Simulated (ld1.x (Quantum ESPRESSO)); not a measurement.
# U: excitation energies, all-electron against TM

* Element: uranium
* Generator: ld1.x (Quantum ESPRESSO) 7.5
* Type: norm-conserving Troullier–Martins (Kleinman–Bylander form)
* Functional: PBE
* Relativity: fully relativistic
* Frozen core: [Xe] 4f14 5d10 6s2
* Valence charge: 12
* Reference configuration: 5f3 6p6 6d1.5 7s1.5 7p0
* Partial waves: 6p (bound): rc 2.75 bohr; 6d (bound): rc 4.05 bohr; 5f (bound): rc 1.90 bohr; 7s (bound): rc 2.70 bohr
* Local potential: the s channel
* Core correction: Bessel-smoothed model core, default radius (core density twice the valence density)

Open shells are filled in proportion to 2j + 1 (rel_dist='average').

Energies are relative to the spin-unpolarised reference configuration 5f3 6p6 6d1.5 7s1.5 7p0; without spin polarisation the order of configurations can differ from experiment.

| valence configuration | charge | ΔE all-electron (eV) | error AE − PS (meV) |
| --- | --- | --- | --- |
| 5f3 6p6 6d1 7s2 7p0 | 0 | -0.968 | -1.1 |
| 5f3 6p6 6d1 7s1 7p0 | +1 | 5.747 | +3.4 |
| 5f3 6p6 6d1 7s0 7p0 | +2 | 17.795 | -15 |
| 5f3 6p6 6d2 7s0 7p0 | +1 | 7.260 | -9.3 |
| 5f3 6p5 6d1 7s2 7p0 | +1 | 27.407 | +1.5 |
| 5f3 6p6 6d1 7s1.5 7p0 | +0.5 | 1.758 | +1.2 |
| 5f2 6p6 6d1 7s2 7p0 | +1 | 7.324 | +52 |

Run time: the run behind this needed 3.3 s (wall time) on one thread (processor not recorded).
